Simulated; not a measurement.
`C[SiH2][Zn][NH2]` + HBr → `[NH2][Zn][Br]` + `C[SiH3]` at 298.15 K and 1 bar (cleavage of the Zn–Si bond).

Gas-phase electronic energies from the program, PBE0-D4/def2-TZVP geometries. CCSD(T)/CBS is the MP2 limit (def2-TZVPP, def2-QZVPP) plus CCSD(T) − MP2 in def2-TZVPP, frozen cores. This one scheme is used for every species. For Br outer-core shells are correlated without core-valence functions, which leaves a few kJ/mol of doubt a bond. Scalar relativity is left out up to krypton. One conformer a species, not always the lowest.

```tsv
species	CCSD(T)/CBS energy (Eh)	H − E (kJ/mol)	S (J/(mol·K))
`C[SiH2][Zn][NH2]`	-2164.44585	229.3	379.8
HBr	-2573.91920	24.6	198.6
`[NH2][Zn][Br]`	-4407.67573	83.0	308.1
`C[SiH3]`	-330.73916	173.3	255.5
```

H − E and S are ideal-gas, rigid-rotor, harmonic terms from PBE0-D4/def2-TZVP, for one conformer and one mirror image of each species. 1 Eh = 2625.50 kJ/mol, R = 8.31446 J/(mol·K).

Question: By hand: ΔE, ΔH, ΔS and ΔG.

Answer: ΔE = (-4407.67573) + (-330.73916) − (-2164.44585) − (-2573.91920) = -0.04984 Eh = -130.9 kJ/mol. Δ(H − E) = 83.0 + 173.3 − 229.3 − 24.6 = 2.4, so ΔH = -128.5 kJ/mol. ΔS = 308.1 + 255.5 − 379.8 − 198.6 = -14.8 J/(mol·K). ΔG = -128.5 − 298.15 × (-14.8)/1000 = -124.1 kJ/mol.

Question: By hand: the equilibrium constant, and the temperature at which ΔG would vanish if ΔH and ΔS stayed fixed.

Answer: log₁₀ K = −ΔG/(RT ln 10) = 21.7. ΔG = 0 at ΔH/ΔS = 8682 K, far beyond where these terms or the molecules hold.

The number of gas molecules stays the same, so ΔS is small and ΔH decides. A doubt of 5 kJ/mol in ΔE shifts log₁₀ K by 0.9 here. Other conformers and mirror images would add mixing entropy, several J/(mol·K) or more a flexible species. Modes under 60 cm⁻¹, often nearly free rotors, make the harmonic entropy too high. These are equilibria of isolated gas molecules and say nothing of rates. Largest T1 diagnostic: 0.014 (customary marks: 0.02 for closed shells, 0.045 for open ones).

Wall-clock times of runs on species here (2 to 11 atoms): PBE0-D4/def2-TZVPP single point (4 runs), 0.5 to 7.5 s each on 2 to 4 threads; CCSD(T)/def2-TZVPP single point (2 runs), 0.89 to 3.9 s each on 2 to 4 threads; CCSD(T)/def2-QZVPP single point, 6.5 s on 2 threads; PBE0-D4/def2-TZVP relaxation (4 runs), 2.5 s to 2.9 min each on 2 to 4 threads; PBE0-D4/def2-TZVP vibrational analysis (4 runs), 3.5 s to 4.9 min each on 2 to 4 threads. They ran on various AMD EPYC, Arm Neoverse and Intel Xeon processors (where recorded). Some hosts were shared, and the program was a development build.
